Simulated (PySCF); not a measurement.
**SMILES CSc1cccnc1, C6H7NS**

Geometry (Å), atoms numbered from 1 in this order:
```xyz
15

C    -2.8288    0.1819   -0.2432
S    -1.5409   -0.6139   -1.2455
C    -0.0489   -0.2405   -0.3873
C     1.1405   -0.7415   -0.9176
C     2.3303   -0.4645   -0.2735
C     2.2917    0.3014    0.8841
N     1.1681    0.7768    1.3900
C     0.0292    0.5188    0.7774
H    -3.7663   -0.0441   -0.7425
H    -2.8316   -0.2393    0.7579
H    -2.6733    1.2564   -0.2203
H     1.1133   -1.3354   -1.8191
H     3.2672   -0.8352   -0.6593
H     3.1924    0.5455    1.4306
H    -0.8473    0.9415    1.2464
```

Level of theory: quadratic response CAM-B3LYP/aug-cc-pVDZ first hyperpolarisability, Taylor convention, gas phase in PySCF. Geometry: GFN2-xTB.

(1) Give β for the processes computed.

(2) Which lowest excitations, dipole and polarisabilities go with it?

Answers

(1) In au, Taylor convention; the vector part is βᵢ = ⅓ Σⱼ (βᵢⱼⱼ + βⱼᵢⱼ + βⱼⱼᵢ); β∥ is 3/5 of the vector part along the dipole, the dipole points from − to +:
```
                   process  λ (nm)  β vector norm     β∥  β HRS  depolarisation ratio
           static β(0;0,0)       ∞          338.7  148.7  149.3                  4.15
second harmonic β(−2ω;ω,ω)    1907          373.8  165.4  164.1                  4.23
         Pockels β(−ω;ω,0)    1907          349.8  154.0      –                     –
second harmonic β(−2ω;ω,ω)    1340          415.6  185.3  181.6                  4.32
         Pockels β(−ω;ω,0)    1340          361.8  159.7      –                     –
```

(2) S1 4.78 eV (f = 0.060); S2 5.01 eV (f = 0.004); S3 5.28 eV (f = 0.002); dipole 1.21 D; isotropic α 98.9 au static, 99.3 au at 1907 nm, 99.7 au at 1340 nm, 100.6 au at 953.5 nm, 102.4 au at 670 nm.

Timing: the PySCF run behind this (15 atoms in its input) took 76 s of wall time on one thread of Arm Neoverse V1, with a peak memory of 1.1 GiB. The host was shared with other jobs.
